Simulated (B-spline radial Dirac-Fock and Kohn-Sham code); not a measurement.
# X-ray scattering factor of Md⁵⁵⁺

System: Md⁵⁵⁺, configuration 1s2 2s2 2p6 3s2 3p6 3d10 4s2 4p6 4d10.

The computed values come from a radial B-spline solver: configuration-average Dirac-Fock orbitals. f₀ is the Fourier transform of the spherical electron density, S the Waller-Hartree incoherent function, and s = sin θ/λ. The electron scattering factor follows from the Mott-Bethe formula f_e = 0.023934 Å⁻¹·(Z − f₀)/s².

```
s (Å⁻¹)      f₀       S  f_e (Å)
      0  46.000   0.000        –
   0.04  45.978   0.018  823.068
   0.06  45.949   0.042  365.994
   0.07  45.931   0.057  268.983
   0.09  45.886   0.093  162.851
   0.12  45.798   0.165   91.750
   0.15  45.685   0.258   58.840
   0.19  45.497   0.411   36.798
   0.24  45.201   0.651   23.186
    0.3  44.762   1.004   14.956
   0.38  44.038   1.577    9.441
   0.49  42.810   2.529    5.801
   0.62  41.060   3.844    3.732
   0.79  38.403   5.753    2.401
      1  34.792   8.213    1.585
   1.27  30.095  11.286    1.052
   1.61  24.827  14.838    0.703
   2.05  19.784  18.956    0.463
    2.6  15.989  23.365    0.301
    3.3  13.093  27.593    0.193
   4.19  10.083  31.258    0.124
   5.33   7.090  34.573    0.079
   6.77   5.218  37.577    0.050
```

f₀ starts at the number of electrons, 46, and has fallen to half at s ≈ 1.77 Å⁻¹. The sum of ⟨r²⟩ over the electrons is 1.907 bohr². For an ion f_e diverges as s goes to zero, because of the net charge.
